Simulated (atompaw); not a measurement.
Building the PAW (atompaw) potential for Bi (PBE, scalar-relativistic).

Input for atompaw 4.2.0.5:

```
Bi 83
GGA-PBE scalarrelativistic loggrid 2001 logderivrange -4 5 226
6 6 5 4 0 0
6 1 2
0 0 0
c
c
c
c
c
v
c
c
c
c
v
c
c
c
c
1
2.25 2.15 2.20 1.40
y
-1.25
n
y
0.2
n
custom polynom gramschmidtortho sinc
2 0.5 vpsmatchnc
2.25
2.25
2.25
2.25
PWSCFOUT
UPFDX 0.0125d0 UPFXMIN -7.d0 UPFZMESH 83.d0
END
```

Command:

```bash
atompaw < Bi.input > Bi.log
```

Output (summary file):

```
[... start of the log left out ...]
   6  1      2.0000000E+00 -8.4077077E-01

 Total energy
   Total                    :   -43060.96116464125225
   Valence                  :     -795.44432752329237

 PAW parameters:
       lmax =            1
         rc =    2.2553843737906343
        irc =         1483
   rc_shape =    2.1640531204785440
    rc_vloc =    2.2092468559031198
    rc_core =    1.4020487711163701
   Vloc: VPS match (norm-conservation) with l= 2;e=   5.0000E-01
   Projector type: polynomial pseudization + Gram-Schmidt ortho.
   Sinc^2 compensation charge shape zeroed at   2.1641E+00

 Number of basis functions     4
 No.   n  nodes  l      Energy         Cp coeff         Occ
  1    6    5    0   -0.1625067E+01  0.1000000E+01  0.2000000E+01
  2  999    6    0   -0.1250000E+01 -0.9731397E-02  0.0000000E+00
  3    6    4    1   -0.8407708E+00  0.1000000E+01  0.2000000E+01
  4  999    5    1    0.2000000E+00  0.5485778E-02  0.0000000E+00

 Eigenvalues of overlap operator (in the basis of projectors):
    1       -1.68285911E+02
    2       -1.18641520E+02
    3        1.41195761E+00
    4        6.85498740E+00

The overlap operator has at least one negative eigenvalue!
It might be not positive definite...
Program is stopping.
This probably means that your projectors are too similar
or that your PAW basis is incomplete.
Advice: try to change your input parameters (f.i. : reference energies).
```

The run stopped because the overlap operator built from these waves and projectors is not positive definite.

The run took about 5.1 s on one core of a shared server CPU.
